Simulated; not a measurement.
Species: Am2+. Configuration: [Rn] 5f7. Calculated with a radial shooting solver on a logarithmic mesh with Libxc functionals: Dirac Kohn-Sham, LDA (Slater exchange, Perdew-Wang correlation), spin-unpolarised, spherical densities, finite nucleus; open shells fill j = l - 1/2 first; Fermi nuclear charge, rms radius 5.9048 fm.

Normalised radial functions P(r) = r R(r) (large component), r in bohr:

```
   r/bohr * 5d5/2, o 6p1/2, + 5f7/2 (the largest magnitude, 1.23, reaches the edge; | marks zero, & curves that meet)
  0.00232                             &o
 0.003119                             &o
 0.004161                             &o
 0.005594                             &o
 0.007521                             & o
  0.01011                             &  o
  0.01359                             +* o
  0.01828                             +*  o
  0.02457                             + * o
  0.03304                             +  o*
  0.04442                             +o    *
  0.05972                           o |+       *
  0.08029                        o    | +        *
    0.108                        o    |    +   *
    0.144                             o *    +
   0.1936                    *        |     o   +
   0.2603             *               |      o +
   0.3499                    *       o|    +
   0.4704                   o     +   |        *
   0.6325               +     o       |                        *
   0.8504          +                  |     o                    *
    1.143          +                  |                *o
    1.537              +              |      *            o
    2.067                   +         | *          o
    2.779                       +     *     o
    3.736                          +  *o
    5.022                            +&
```

5d5/2: eigenvalue -119.62 eV, 2 radial nodes at r = 0.152, 0.411 bohr, <r> = 0.838 bohr, 90 % of the charge inside 1.22 bohr. 6p1/2: eigenvalue -44.688 eV, 4 radial nodes at r = 0.0495, 0.147, 0.341, 0.766 bohr, <r> = 1.55 bohr, 90 % of the charge inside 2.24 bohr. 5f7/2: eigenvalue -15.328 eV, 1 radial node at r = 0.413 bohr, <r> = 1.36 bohr, 90 % of the charge inside 2.24 bohr.

The calculation behind this took 0.19 s of wall time on one thread (processor not recorded).
